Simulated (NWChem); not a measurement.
```
             SMILES   formula  geometry optimised at
-  ----------------  --------  ---------------------
A   [InH]([SH])[SH]    InH3S2    PBE-D3(BJ)/def2-SVP
B        Cl[SiH2]Br  SiH2BrCl          PBE0/def2-SVP
C    [CH3][Cd][SeH]   CH4CdSe          PBE0/def2-SVP
D  [SiH3][O][Zn][I]  ZnSiH3OI          PBE0/def2-SVP
```

Rank by dipole moment, lowest first, as NWChem gives it at PBE/def2-SVP; def2 core potentials past Kr. Flexible species stand in one conformer each, which need not be the lowest.

D (0.60 D), B (1.11 D), C (1.91 D), A (2.54 D)
